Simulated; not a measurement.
Reactions of C2H7ClSSi, SMILES `C[SiH](S)CCl`.

Gas-phase electronic energies from the program, PBE0-D4/def2-TZVP geometries. CCSD(T)/CBS is the MP2 limit (def2-TZVPP, def2-QZVPP) plus CCSD(T) − MP2 in def2-TZVPP, frozen cores. This one scheme is used for every species. Functionals use def2-TZVPP. B3LYP here is the variant with VWN-RPA as its local correlation; programs differ in this. Triplets are unrestricted, without spin–orbit coupling. For Br, Se outer-core shells are correlated without core-valence functions, which leaves a few kJ/mol of doubt a bond. Scalar relativity is left out up to krypton. One conformer a species, not always the lowest.

```csv
reaction,B3LYP-D4 (kJ/mol),CCSD(T)/CBS(def2) (kJ/mol)
`C[SiH](S)CCl` + H₂O → `C[SiH](S)CO` + HCl,34,42
`C[SiH](S)CCl` + CH₄ → `C[SiH](C)CCl` + H₂S,68,67
`C[SiH](S)CCl` + `OB(O)Br` → `COB(O)Br` + `S[SiH2]CCl`,95,102
`C[SiH](S)CCl` + HCl → `C[SiH](Cl)CCl` + H₂S,-45,-43
`C[SiH](S)CCl` → `[CH2]` (triplet) + `S[SiH2]CCl`,477,485
`C[SiH](S)CCl` + `[F][ZnH]` → `C[SiH](F)S` + `Cl[CH2][ZnH]`,-38,-37
`C[SiH](S)CCl` + `[SiH3]N[SiH2]Cl` → `S[SiH2]CCl` + `CN([SiH3])[SiH2]Cl`,85,89
`C[SiH](S)CCl` + H₂ → `S[SiH2]CCl` + CH₄,-21,-18
`C[SiH](S)CCl` + H₂Se → `C[SiH](S)[SeH]` + `CCl`,-68,-70
`C[SiH](S)CCl` + H–F → `C[SiH](F)S` + `CCl`,-150,-143
```

Largest T1 diagnostic: 0.018, for `[F][ZnH]`.

Wall-clock times of runs on species here (2 to 14 atoms): PBE0-D4/def2-TZVPP single point (22 runs), 0.05 to 4.3 s each; CCSD(T)/def2-TZVPP single point (20 runs), 0.1 s to 6 min each. They ran on 2 to 4 threads of various AMD EPYC, Arm Neoverse and Intel Xeon processors (where recorded). Some hosts were shared, so the times are rough. The program was a development build.
